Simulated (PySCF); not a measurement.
Match the calculated data to a structure.

All candidates are C5H7F3O.

| technique | computed result |
| --- | --- |
| UV, first state | lowest singlet excitation: 7.36 eV (168 nm, f = 0.006) [TDDFT B3LYP/def2-SVPD] |
| Dipole | 2.40 D [B3LYP/def2-SVPD] |
| Rotational structure | rotational constants A, B, C: 2.132, 1.641, 1.260 GHz [PBE0-D3(BJ)/def2-SVP] |
| 13C NMR | chemical shifts (computed TMS as zero) by class: 131.2 (1 C), 59.7 (1 C), 57.5 (1 C), 11.9 (2 C) ppm [GIAO PBE0/pcSseg-1] |
| Couplings | largest of the computed one-bond spin–spin couplings (means over like bonds): 19F–13C -344.5 (×3), 13C–1H +172.2 (×2), 13C–1H +172.2 (×2), 13C–1H +148.1 (×3) Hz [B3LYP/pcJ-1, spin–dipole term left out for some pairs] |
| Valence photoelectron | vertical ionisation energy: 10.14 eV [ΔSCF B3LYP/def2-SVPD] |
| UV, strongest line | among the 10 lowest singlet transitions: S10 at 8.91 eV (139 nm, f = 0.036) [TDDFT B3LYP/def2-SVPD] |

Electronic properties: PySCF, gas phase, density fitting. Levels stand in brackets. The structure is a single PBE0-D3(BJ)/def2-SVP conformer in the gas phase; no vibrational or solvent corrections. NMR values are class means; diastereotopic atoms form classes of their own.

Problem. Which candidate is it?
A. `C[C@@H]1[C@@H](F)[C@H]1OC(F)F`
B. `FC(F)[C@@H]1CO[C@H](F)C1`
C. `COC1(C(F)(F)F)CC1`
D. `C[C@@H]1[C@@H](F)[C@@H]1OC(F)F`
E. `CC[C@@H](O)C(F)=C(F)F`

Solution. C. It is `COC1(C(F)(F)F)CC1`. Numbering: `[CH3:1][O:2][C:3]1([C:4]([F:5])([F:6])[F:7])[CH2:8][CH2:9]1`. Its formula, C5H7F3O, gives 1 degree of unsaturation: 1 ring and 0 π bonds in the structure found. 5 carbons fall into 4 classes; from least to most shielded: CF3 carbon [C4] (131.2 ppm), ring sp3 carbon bound to oxygen [C3] (59.7 ppm), methoxy carbon [C1] (57.5 ppm), three-membered-ring carbon [C8/C9] (11.9 ppm, 2 C, up to 5.4 ppm apart in this geometry). The couplings run between: -344.5 Hz, fluorine of a CF3 group [F5] and CF3 carbon [C4] (with 2 like pairs); +172.2 Hz, three-membered-ring carbon [C8] and its hydrogen (with 1 like pair); +172.2 Hz, three-membered-ring carbon [C8] and its hydrogen (with 1 like pair); +148.1 Hz, methoxy carbon [C1] and its hydrogen (with 2 like pairs). The first electron is taken from the HOMO, whose largest Löwdin shares are 0.49 on the ether oxygen, 0.12 on a three-membered-ring carbon, 0.09 on the methoxy carbon and 0.07 on the sp3 carbon bound to oxygen. The optimised geometry has point group C1 and is an asymmetric top.

The others, at the same levels:
- `C[C@@H]1[C@@H](F)[C@H]1OC(F)F` fails: it has 5 carbon classes against 4; its computed 13C shifts are 121.6 (1 C), 76.9 (1 C), 54.3 (1 C), 21.7 (1 C), 14.1 (1 C) ppm, rotational constant A is 2.990 GHz (against 2.132 GHz) and smallest rotational constant is 0.832 GHz (against 1.260 GHz).
- `C[C@@H]1[C@@H](F)[C@@H]1OC(F)F` fails: it has 5 carbon classes against 4; its computed 13C shifts are 122.4 (1 C), 76.0 (1 C), 57.1 (1 C), 20.7 (1 C), 10.1 (1 C) ppm, lowest singlet excitation is 7.17 eV (173 nm, f = 0.004) (against 7.36 eV) and strongest line among the 10 lowest singlet transitions is S7 at 8.35 eV (148 nm, f = 0.021) (against S10 at 8.91 eV).
- `FC(F)[C@@H]1CO[C@H](F)C1` fails: it has 5 carbon classes against 4; its computed 13C shifts are 120.3 (1 C), 113.7 (1 C), 70.2 (1 C), 43.2 (1 C), 36.2 (1 C) ppm, lowest singlet excitation is 7.59 eV (163 nm, f = 0.004) (against 7.36 eV) and vertical ionisation energy is 10.73 eV (against 10.14 eV).
- `CC[C@@H](O)C(F)=C(F)F` fails: it has 5 carbon classes against 4; its computed 13C shifts are 162.8 (1 C), 140.6 (1 C), 72.9 (1 C), 34.7 (1 C), 11.0 (1 C) ppm, lowest singlet excitation is 6.34 eV (195 nm, f = 0.004) (against 7.36 eV) and vertical ionisation energy is 9.68 eV (against 10.14 eV).

Each candidate is one conformer, not necessarily the lowest. The conformers computed, where there is a choice (atom-mapped SMILES and torsion angles):
- `[CH3:1][O:2][C:3]1([C:4]([F:5])([F:6])[F:7])[CH2:8][CH2:9]1`: C1–O2–C3–C4 79°, O2–C3–C4–F5 56°
- `[CH3:1][C@@H:2]1[C@@H:3]([F:4])[C@H:5]1[O:6][CH:7]([F:8])[F:9]`: C3–C5–O6–C7 -74°, C5–O6–C7–F8 -69°
- `[CH3:1][C@@H:2]1[C@@H:3]([F:4])[C@@H:5]1[O:6][CH:7]([F:8])[F:9]`: C3–C5–O6–C7 73°, C5–O6–C7–F8 -80°
- `[CH3:1][CH2:2][C@@H:3]([OH:4])[C:5]([F:6])=[C:7]([F:8])[F:9]`: C1–C2–C3–O4 177°, C2–C3–C5–F6 92°, H–O4–C3–C2 58°

The conformers of `FC(F)[C@@H]1CO[C@H](F)C1` aren't listed.

One-bond C–F couplings are unscaled; at this level they come out some 30 % too large in size.

Wall-clock times with 16 atoms in the input: PBE0/pcSseg-1 NMR shielding (5 runs), 25 to 50 s each; B3LYP/pcJ-1 indirect spin-spin coupling, 1.8 min; PBE0-D3(BJ)/def2-SVP geometry optimisation (2 runs), 2 to 2.1 min each; TDDFT B3LYP/def2-SVPD (4 runs), 3.1 to 7.1 min each. They ran on one thread of various Arm Neoverse processors. Each time covers all that its run computed. The hosts were shared with other jobs, which can slow a run.
